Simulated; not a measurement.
All-electron atom: the zirconium ion Zr3+ in [Ar] 3d10 4s2 4p5.5 4d1 5d0.5 (fractional occupations, a model configuration).

Calculated with a radial shooting solver on a logarithmic mesh with Libxc functionals: non-relativistic Kohn-Sham, exchange-only LDA, spin-polarised, spherical densities, point nucleus; open shells are filled with parallel spins first (spin-orbit coupling, left out, can overturn this in heavy ions); relativity is left out, which matters for an element this heavy.

Energy parts (Ry):
| part | energy |
|---|---|
| total | -7061.53516 |
| kinetic | 7061.53516 |
| electron-nucleus | -16750.59740 |
| Hartree | 2834.86799 |
| exchange | -207.34091 |

Orbitals (lengths in bohr, moments of r in powers of bohr; r(max) is where P^2 peaks):
orbital,occ.,eigenvalue (Ry),<r^4>,r(max)
1s up,1,-1280.841,9.655e-06,0.02525
1s down,1,-1280.835,9.655e-06,0.02525
2s up,1,-176.7650,0.001864,0.1415
2s down,1,-176.7514,0.001864,0.1415
2p up,3,-162.3089,0.001259,0.1114
2p down,3,-162.2962,0.001259,0.1114
3s up,1,-30.75003,0.1005,0.4194
3s down,1,-30.73523,0.1004,0.4194
3p up,3,-25.31888,0.1067,0.4071
3p down,3,-25.30261,0.1064,0.4071
3d up,5,-15.38223,0.1200,0.3464
3d down,5,-15.36258,0.1193,0.3464
4s up,1,-6.07243,4.260,1.095
4s down,1,-5.96188,4.220,1.092
4p up,3,-4.57344,6.455,1.174
4p down,2.5,-4.45755,6.386,1.171
4d up,1,-2.31136,22.71,1.463
4d down,0,-2.18555,22.04,1.457
5d up,0.5,-0.97885,718.5,4.251
5d down,0,-0.82617,867.8,4.279

The highest occupied level is 5d up at -13.318 eV. The configuration is held as typed, so some empty levels lie below it. Virial ratio -V/T = 2.00000. Summed over all electrons, <r^2> = 34.18 bohr^2, which gives a Langevin (diamagnetic) susceptibility term of -27.1 x 10^-6 cm^3/mol. The spin density at the nucleus is -0.7263 e/bohr^3 (1s -0.0925, 2s -0.0894, 3s -0.0362, 4s -0.5082). The density falls to 0.001 e/bohr^3 at r = 3.71 bohr. The electron density at the nucleus is 4.438e+04 e/bohr^3. Spin moment in Bohr magnetons: 2.

The calculation behind this took 0.14 s on one thread of AMD EPYC 7R43. The host was shared with other jobs, which can slow a run.
